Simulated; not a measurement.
One geometry of Os(C5H4Me)(CO)2Ph (C14H12O2Os), several levels of theory.

```yaml
crystal:
  periodic: [false, false, false]
  atoms:
    - {symbol: C, position_ang: [1.128128, 1.458835, 1.995351]}
    - {symbol: C, position_ang: [2.409275, 2.220941, 2.164480]}
    - {symbol: C, position_ang: [-0.200183, 1.998170, 2.016874]}
    - {symbol: C, position_ang: [-1.146068, 0.904420, 1.924763]}
    - {symbol: C, position_ang: [-0.395110, -0.309556, 1.851119]}
    - {symbol: C, position_ang: [1.000501, 0.015708, 1.877246]}
    - {symbol: C, position_ang: [1.583040, 1.179287, -1.158113]}
    - {symbol: C, position_ang: [-0.937584, 2.047782, -1.158878]}
    - {symbol: C, position_ang: [-0.501148, -0.741516, -1.131936]}
    - {symbol: C, position_ang: [0.420609, -1.754209, -1.483068]}
    - {symbol: C, position_ang: [-0.003577, -2.959022, -2.069050]}
    - {symbol: C, position_ang: [-1.364526, -3.183889, -2.324773]}
    - {symbol: C, position_ang: [-2.294447, -2.188061, -1.989563]}
    - {symbol: C, position_ang: [-1.867015, -0.983785, -1.404884]}
    - {symbol: O, position_ang: [2.554332, 1.314439, -1.793811]}
    - {symbol: O, position_ang: [-1.610150, 2.747672, -1.808955]}
    - {symbol: Os, position_ang: [0.099719, 0.959441, -0.037869]}
    - {symbol: H, position_ang: [3.231632, 1.769877, 1.575548]}
    - {symbol: H, position_ang: [2.721050, 2.219414, 3.230467]}
    - {symbol: H, position_ang: [2.295832, 3.274663, 1.846702]}
    - {symbol: H, position_ang: [-0.452875, 3.061414, 2.113295]}
    - {symbol: H, position_ang: [-2.238959, 0.987821, 1.936788]}
    - {symbol: H, position_ang: [-0.815574, -1.316107, 1.737420]}
    - {symbol: H, position_ang: [1.829939, -0.701252, 1.857860]}
    - {symbol: H, position_ang: [1.496687, -1.607223, -1.300004]}
    - {symbol: H, position_ang: [0.742245, -3.726150, -2.332076]}
    - {symbol: H, position_ang: [-1.697319, -4.125704, -2.787275]}
    - {symbol: H, position_ang: [-3.366617, -2.343574, -2.188855]}
    - {symbol: H, position_ang: [-2.621838, -0.219859, -1.158782]}
basis:
  gaussian: {orbitals: def2-TZVP, fitting: {mean_field: def2-universal-jkfit}, initial_orbitals: start.molden}
hamiltonian: {xc: {name: wB97X-V}}
scf: {omitted_lower_state_checks: [starts]}
output: {orbitals: {seedname: orbitals}}
```

The file start.molden holds the orbitals of an earlier run on this structure, at another level or in another basis.

```sh
$ dft run in.yaml --threads 2 --pin off --events-out ev --progress --plain --max-ram 32768MiB --backend cuda --devices 0, --max-vram 18GiB
```

Output, abridged:

```
Functional definition: wB97X-V
1647 factors; integrals over basis functions are off by at most 8.7e-1 eV
1647 factors; integrals over basis functions are off by at most 3.5e-7 eV
mean field evaluation 1: about -21278.4798 eV, gradient 1.7e1 eV
mean field evaluation 2: about -21278.6726 eV, gradient 3.5e-1 eV
mean field evaluation 4: about -21278.6980 eV, gradient 1.3e-3 eV
mean field -21278.69801193 eV, -781.9777287188 hartree, gradient 1.4e-5 eV, S^2 0.000000; 0 other end points of the search recorded, 0 dependent functions left out
reference -21278.69800873 eV, -781.9777286011 hartree; 64, 64 occupied and 544, 544 virtual orbitals, 1647 factors
Total energy: -21278.69800873 eV, -781.9777286011 hartree
Checks for a lower state left out: starts
```

Hardware: 2 threads of AMD EPYC 7R13 on a shared host and a share (18 GiB) of an NVIDIA H100 80GB HBM3. Wall time 16 s, peak host memory 1.2 GiB.

First input, but with `hamiltonian: {xc: pbe0, dispersion: d4}` (abridged; 15 s):

```
Functional definition: PBE0
mean field -21262.97430606 eV, -781.3998931861 hartree, gradient 1.1e-5 eV, S^2 0.000000
Total energy: -21263.97459000 eV, -781.4366529429 hartree
Checks for a lower state left out: starts
```

As the first input, with `gaussian: {orbitals: def2-SVP, initial_orbitals: start.molden}`, `correlation: {method: ccsd_t}` and without the key `hamiltonian` (abridged; 36 s):

```
Functional definition: HF
mean field -21122.24657390 eV, -776.2282444180 hartree, gradient 3.4e-6 eV, S^2 0.000000; unrestricted orbitals would lower it
16 core orbitals not correlated: weight in the atoms' cores, before any rotation towards them, 1.000 or more for the frozen orbitals, at most 0.000 for the correlated occupied ones
second order -73.74318358 eV of doubles, -0.00000000 eV of singles
cycle   1  -69.30710369 eV  change     4.4e0 eV  update   3.2e-1
cycle   2  -72.41453205 eV  change    -3.1e0 eV  update   1.4e-1
cycle   3  -73.07540252 eV  change   -6.6e-1 eV  update   5.1e-2
cycle   4  -73.08801172 eV  change   -1.3e-2 eV  update   1.8e-2
cycle   5  -73.06901230 eV  change    1.9e-2 eV  update   8.2e-3
cycle   6  -73.07252641 eV  change   -3.5e-3 eV  update   3.4e-3
cycle   7  -73.07069879 eV  change    1.8e-3 eV  update   1.4e-3
cycle   8  -73.06915901 eV  change    1.5e-3 eV  update   4.9e-4
cycle   9  -73.06968814 eV  change   -5.3e-4 eV  update   2.0e-4
cycle  10  -73.06988165 eV  change   -1.9e-4 eV  update   8.2e-5
cycle  11  -73.06965678 eV  change    2.2e-4 eV  update   4.2e-5
cycle  12  -73.06973195 eV  change   -7.5e-5 eV  update   2.0e-5
perturbative correction -3.66611249 eV, -0.1347271490 hartree
Total energy: -21198.98241834 eV, -779.0482346876 hartree
Checks for a lower state left out: starts
```

Geometry: PBE-D4/def2-SVP.

In the def2 sets Os takes a core potential; there is no spin–orbit coupling. Correlated methods freeze 16 core orbitals; core or outer-core shells of Os are correlated, in sets that lack core-valence functions. Single mean-field runs in def2-TZVP are fitted with def2-universal-jkfit. The restricted singlet is unstable towards broken spin symmetry in Hartree–Fock (as tested in another run); at ωB97X-V/def2-TZVP, PBE0-D4/def2-TZVP this wasn't settled. At CCSD(T)/def2-SVP the restricted singlet (for correlated methods, its reference) is unstable: a solution with broken spin symmetry lies lower.
